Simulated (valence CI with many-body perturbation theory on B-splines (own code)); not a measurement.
**Forbidden lines of Md XXX**

Level of theory: valence CI with perturbative core correlation (CI+MBPT): four valence electrons over a frozen Dirac-Fock core [Xe] 4f14, a basis of 9 s, 9 p, 10 d, 8 f, 5 g, 3 h, 1 i functions for each j, with the one-electron correlation potential Σ1 (screened to all orders), the two-electron term Σ2, the three-electron term Σ3, Breit, model QED; selected single and double excitations, second order for the rest (own B-spline code, finite nucleus).

No measured spectrum was set against this ion. As an estimate, large intervals hold to a few tenths of a per cent, small ones and those within an open d or f shell to about a per cent. Only levels of the ground parity were solved; by the run's estimate the other parity begins above the list, which can be wrong where configurations are misplaced.

Lines 51 to 100 of 112 in falling wavelength, among levels below 761770 cm⁻¹, chosen from the decays that carry over 1 % of a level's rate. Wavelengths and rates use the calculated energies. Electric multipoles are in the length gauge, E1 and E2 with the static RPA response of the core. Weak lines are less certain than strong ones. Lines between different terms over intervals too small for the method are left out, as are lines whose strength nearly cancels. The highest levels of a list are the least certain.

Levels are named by their leading jj configuration (3d3/2^4 stands for four electrons in 3d with j = 3/2), which in mixed levels can hold well under half, so a name can repeat and another be missing. Letters in brackets count levels of one name in rising energy.

```tsv
λ vac (Å)	Upper	Lower	Type	A (s⁻¹)	Branch %
611.5	(5d3/2 5d5/2^3) J=4 [a]	(5d3/2^2 5d5/2^2) J=4 [a]	M1	1.09e+05	69.9
610.4	(5d3/2 5d5/2^3) J=4 [b]	(5d3/2^2 5d5/2^2) J=4 [c]	M1	2.59e+04	25.9
608.2	(5d3/2^2 5d5/2^2) J=2 [b]	(5d3/2^3 5d5/2) J=3	M1	4.09e+02	1.8
601.5	(5d3/2^2 5d5/2^2) J=3 [b]	(5d3/2^3 5d5/2) J=2	M1	1.44e+03	3.0
598.8	(5d5/2^4) J=2	(5d3/2 5d5/2^3) J=3 [b]	M1	1.61e+04	7.0
597.1	(5d3/2 5d5/2^3) J=3 [b]	(5d3/2^2 5d5/2^2) J=2 [b]	M1	1.81e+04	17.4
596.3	(5d3/2 5d5/2^3) J=2 [a]	(5d3/2^2 5d5/2^2) J=3 [b]	M1	4.11e+04	29.6
595.9	(5d3/2 5d5/2^3) J=5	(5d3/2^2 5d5/2^2) J=5	M1	2.36e+04	27.1
595.3	(5d5/2^4) J=4	(5d3/2 5d5/2^3) J=5	M1	2.71e+04	12.1
591.5	(5d3/2 5d5/2^3) J=1 [b]	(5d3/2^2 5d5/2^2) J=2 [c]	M1	3.68e+04	29.5
590.3	(5d3/2 5d5/2^3) J=3 [b]	(5d3/2^2 5d5/2^2) J=4 [b]	M1	1.36e+04	13.1
586.9	(5d3/2 5d5/2^3) J=3 [c]	(5d3/2^2 5d5/2^2) J=2 [c]	M1	2.69e+04	30.4
586.6	(5d3/2 5d5/2^3) J=6	(5d3/2^2 5d5/2^2) J=5	M1	3.99e+04	54.4
586.5	(5d3/2^2 5d5/2^2) J=3 [b]	(5d3/2^3 5d5/2) J=4	M1	3.67e+04	75.5
583.9	(5d3/2^2 5d5/2^2) J=2 [b]	(5d3/2^3 5d5/2) J=2	M1	1.88e+04	81.7
582.1	(5d5/2^4) J=2	(5d3/2 5d5/2^3) J=2 [a]	M1	5.90e+04	25.8
579.7	(5d3/2 5d5/2^3) J=3 [b]	(5d3/2^2 5d5/2^2) J=3 [b]	M1	3.99e+04	38.4
578.5	(5d3/2 5d5/2^3) J=3 [a]	(5d3/2^2 5d5/2^2) J=2 [a]	M1	9.99e+04	57.1
576.1	(5d3/2^2 5d5/2^2) J=4 [b]	(5d3/2^3 5d5/2) J=4	M1	3.88e+02	2.5
571.6	(5d3/2 5d5/2^3) J=2 [a]	(5d3/2^2 5d5/2^2) J=1	M1	1.60e+04	11.6
570.2	(5d3/2^3 5d5/2) J=2	(5d3/2^4) J=0	E2	2.07e+02	30.9
557.7	(5d3/2 5d5/2^3) J=2 [b]	(5d3/2^2 5d5/2^2) J=2 [c]	M1	4.17e+04	46.0
554.3	(5d3/2 5d5/2^3) J=5	(5d3/2^2 5d5/2^2) J=4 [a]	M1	1.44e+04	16.6
546.3	(5d5/2^4) J=4	(5d3/2 5d5/2^3) J=3 [a]	M1	7.00e+04	31.3
545.7	(5d3/2 5d5/2^3) J=1 [a]	(5d3/2^2 5d5/2^2) J=2 [a]	M1	8.76e+04	40.4
544.8	(5d3/2 5d5/2^3) J=1 [a]	(5d3/2^2 5d5/2^2) J=0 [a]	M1	7.89e+04	36.3
541.0	(5d5/2^4) J=4	(5d3/2 5d5/2^3) J=4 [a]	M1	1.11e+05	49.6
525.8	(5d5/2^4) J=0	(5d3/2 5d5/2^3) J=1 [b]	M1	1.92e+05	68.6
523.5	(5d3/2^2 5d5/2^2) J=2 [c]	(5d3/2^3 5d5/2) J=3	M1	6.62e+04	73.3
521.9	(5d5/2^4) J=2	(5d3/2 5d5/2^3) J=1 [a]	M1	8.04e+04	35.1
516.9	(5d3/2 5d5/2^3) J=2 [a]	(5d3/2^2 5d5/2^2) J=3 [a]	M1	3.64e+04	26.3
513.4	(5d3/2 5d5/2^3) J=0	(5d3/2^2 5d5/2^2) J=1	M1	8.00e+04	98.2
511.1	(5d3/2 5d5/2^3) J=1 [b]	(5d3/2^2 5d5/2^2) J=2 [b]	M1	2.73e+03	2.2
505.4	(5d3/2^2 5d5/2^2) J=2 [c]	(5d3/2^3 5d5/2) J=2	M1	2.28e+04	25.2
504.4	(5d3/2 5d5/2^3) J=3 [b]	(5d3/2^2 5d5/2^2) J=3 [a]	M1	1.11e+04	10.7
502.8	(5d3/2 5d5/2^3) J=3 [c]	(5d3/2^2 5d5/2^2) J=4 [b]	M1	4.30e+03	4.9
499.1	(5d3/2 5d5/2^3) J=3 [b]	(5d3/2^2 5d5/2^2) J=4 [a]	M1	1.25e+04	12.0
498.3	(5d3/2^2 5d5/2^2) J=4 [c]	(5d3/2^3 5d5/2) J=3	M1	2.36e+04	94.7
495.1	(5d5/2^4) J=2	(5d3/2 5d5/2^3) J=3 [a]	M1	5.83e+04	25.5
491.4	(5d3/2^2 5d5/2^2) J=2 [b]	(5d3/2^3 5d5/2) J=1	M1	2.98e+03	13.0
487.6	(5d3/2 5d5/2^3) J=4 [b]	(5d3/2^2 5d5/2^2) J=3 [b]	M1	2.74e+04	27.4
485.7	(5d3/2 5d5/2^3) J=2 [b]	(5d3/2^2 5d5/2^2) J=2 [b]	M1	2.61e+03	2.9
481.1	(5d3/2 5d5/2^3) J=3 [b]	(5d3/2^2 5d5/2^2) J=2 [a]	M1	2.46e+03	2.4
481.0	(5d3/2 5d5/2^3) J=1 [b]	(5d3/2^2 5d5/2^2) J=1	M1	1.92e+04	15.4
474.1	(5d3/2 5d5/2^3) J=2 [b]	(5d3/2^2 5d5/2^2) J=3 [b]	M1	7.98e+03	8.8
458.4	(5d3/2 5d5/2^3) J=2 [b]	(5d3/2^2 5d5/2^2) J=1	M1	1.79e+04	19.7
453.8	(5d3/2 5d5/2^3) J=4 [b]	(5d3/2^2 5d5/2^2) J=5	M1	3.35e+04	33.6
442.2	(5d3/2^2 5d5/2^2) J=2 [d]	(5d3/2^3 5d5/2) J=3	M1	1.23e+03	18.9
442.2	(5d3/2^2 5d5/2^2) J=2 [d]	(5d3/2^3 5d5/2) J=3	E2	5.34e+02	8.2
439.1	(5d3/2 5d5/2^3) J=3 [c]	(5d3/2^2 5d5/2^2) J=3 [a]	M1	6.59e+03	7.4
```

Cost: the run behind this needed 1.9 min on one thread of Intel Xeon 6975P-C (Granite Rapids). The host was shared, so the time is rough.
